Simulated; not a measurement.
One change: `BC([SiH3])B[SiH3]` becomes `BC([SiH3])Cl`.

PBE0-D4/def2-TZVP geometries, multiplicity 1. Each molecule was computed in one conformer, which needn't be the lowest.

```tsv
property	`BC([SiH3])B[SiH3]`
LUMO energy (PBE0/def2-TZVPP) / eV	-1.63
HOMO energy (PBE/def2-TZVPP) / eV	-6.86
HOMO–LUMO gap (B3LYP/def2-TZVPP) / eV	6.12
HOMO–LUMO gap (PBE0/def2-TZVPP) / eV	6.44
size of the dipole moment (ωB97M-V/def2-TZVPP) / D	1.56
LUMO energy (PBE/def2-TZVPP) / eV	-2.58
```

Problem. Give the same properties after the change, and the shifts. (An estimate is asked.)

Solution. The program gave:
| property | `BC([SiH3])Cl` | shift |
| --- | --- | --- |
| LUMO energy (PBE0/def2-TZVPP) / eV | -1.80 | -0.17 |
| HOMO energy (PBE/def2-TZVPP) / eV | -6.75 | 0.11 |
| HOMO–LUMO gap (B3LYP/def2-TZVPP) / eV | 5.79 | -0.33 |
| HOMO–LUMO gap (PBE0/def2-TZVPP) / eV | 6.24 | -0.20 |
| size of the dipole moment (ωB97M-V/def2-TZVPP) / D | 1.52 | -0.04 |
| LUMO energy (PBE/def2-TZVPP) / eV | -2.76 | -0.18 |

Dipoles are sizes alone; their direction can turn.

B3LYP here is the variant with VWN-RPA as its local correlation; programs differ in this.

Positive LUMOs are unbound, so they and the gaps depend on the basis.

Wall-clock times of runs on species here (10 to 15 atoms): PBE0-D4/def2-TZVPP single point (2 runs), 4.3 to 7.5 s each on 2 to 4 threads; PBE0-D4/def2-TZVP vibrational analysis, 4.4 min on 2 threads. They ran on Arm Neoverse V2 or Intel Xeon Platinum 8259CL. The hosts were shared, so the times are rough. The program was a development build.
